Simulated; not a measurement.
C₃H₁₂GaN, charge -1, doublet, at the geometry of the source list (a state made from the parent by changing its charge; the spin is typed, not shown lowest) (a gas-phase anion, which may not be bound at this level); BLYP/6-31G**.

The program was given this input:
Input:
```yaml
crystal:
  periodic: [false, false, false]
  atoms:
    - {symbol: Ga, position_ang: [-0.28290000, 0.13530000, 0.23250000]}
    - {symbol: C, position_ang: [0.05570000, 2.12290000, -0.08770000]}
    - {symbol: H, position_ang: [0.91000000, 2.30420000, -0.74560000]}
    - {symbol: H, position_ang: [0.25980000, 2.65030000, 0.84830000]}
    - {symbol: H, position_ang: [-0.80720000, 2.61490000, -0.54500000]}
    - {symbol: C, position_ang: [0.40490000, -0.70470000, 1.96040000]}
    - {symbol: H, position_ang: [0.92140000, 0.02460000, 2.59360000]}
    - {symbol: H, position_ang: [1.10090000, -1.53050000, 1.78490000]}
    - {symbol: H, position_ang: [-0.41880000, -1.11050000, 2.55620000]}
    - {symbol: C, position_ang: [-1.85070000, -0.75650000, -0.72350000]}
    - {symbol: H, position_ang: [-2.60780000, -0.02440000, -1.01830000]}
    - {symbol: H, position_ang: [-2.35230000, -1.48810000, -0.08350000]}
    - {symbol: H, position_ang: [-1.54990000, -1.28340000, -1.63300000]}
    - {symbol: N, position_ang: [1.36130000, -0.64680000, -1.12510000]}
    - {symbol: H, position_ang: [1.46940000, -1.65140000, -1.01160000]}
    - {symbol: H, position_ang: [2.24800000, -0.20080000, -0.90400000]}
    - {symbol: H, position_ang: [1.13830000, -0.45510000, -2.09850000]}
basis:
  gaussian:
    orbitals: 6-31G__.json
hamiltonian:
  xc: blyp
total_charge: -1
magnetization: {spin_polarized: true, initial_magnetization: 1}
```
The basis file holds 6-31G** in the JSON format of the Basis Set Exchange.

The log (banner, timings and long lists left out):

```
Functional definition: BLYP
1737 factors; their error is unknown
mean field evaluation 1: about -57145.6819 eV, gradient 6.5e1 eV
mean field evaluation 2: about -57114.6531 eV, gradient 9.9e1 eV
mean field evaluation 4: about -57163.8827 eV, gradient 1.0e1 eV
mean field evaluation 8: about -57165.1418 eV, gradient 1.8e0 eV
mean field evaluation 16: about -57165.1076 eV, gradient 1.1e-1 eV
mean field evaluation 32: about -57164.5745 eV, gradient 2.3e0 eV
mean field -57165.10766164 eV, -2100.7789586636 hartree, gradient 1.5e-5 eV, S^2 0.750508; 5 other end points of the search recorded, 0 dependent functions left out
reference -57165.10813385 eV, -2100.7789760171 hartree; 35, 34 occupied and 120, 121 virtual orbitals, 1737 factors
Total energy: -57165.10813385 eV, -2100.7789760171 hartree
```
